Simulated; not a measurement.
Results of a calculation; reference values are marked as such.
Species: Hf V. Configuration: [Xe] 4f13.5 6p0.5 (fractional occupations, a model configuration). Level of theory: Dirac Kohn-Sham, BLYP, spin-unpolarised, spherical densities, finite nucleus; open shells are shared between the two j in proportion to 2j + 1; Fermi nuclear charge, rms radius 5.347 fm (a radial shooting solver on a logarithmic mesh with Libxc functionals).

Radial electron density D(r) = 4 pi r^2 rho(r):

| r (bohr) | D(r) (e/bohr) |
|---|---|
| 0.0006971 | 3.915 |
| 0.0009447 | 6.350 |
| 0.00128 | 10.16 |
| 0.001721 | 15.79 |
| 0.002333 | 24.25 |
| 0.003162 | 36.10 |
| 0.004285 | 51.52 |
| 0.005761 | 68.99 |
| 0.007808 | 86.53 |
| 0.01058 | 98.71 |
| 0.01434 | 100.9 |
| 0.01944 | 94.12 |
| 0.02613 | 89.71 |
| 0.03541 | 101.2 |
| 0.048 | 124.1 |
| 0.06505 | 128.6 |
| 0.08746 | 107.9 |
| 0.1185 | 103.4 |
| 0.1606 | 119.1 |
| 0.2177 | 93.22 |
| 0.295 | 59.53 |
| 0.3967 | 68.56 |
| 0.5376 | 60.29 |
| 0.7286 | 31.46 |
| 0.9875 | 17.22 |
| 1.328 | 9.553 |
| 1.799 | 3.027 |
| 2.438 | 0.6151 |
| 3.305 | 0.2186 |
| 4.479 | 0.05576 |
| 6.022 | 0.004138 |

D(r) has 4 maxima, at r = 0.0130, 0.0586, 0.162, 0.437 bohr, and minima at 0.0253, 0.106, 0.310 bohr, inside which lie 2.02, 11.16, 29.88 electrons.

Timing: the run behind this took 0.3 s on one thread (processor not recorded).
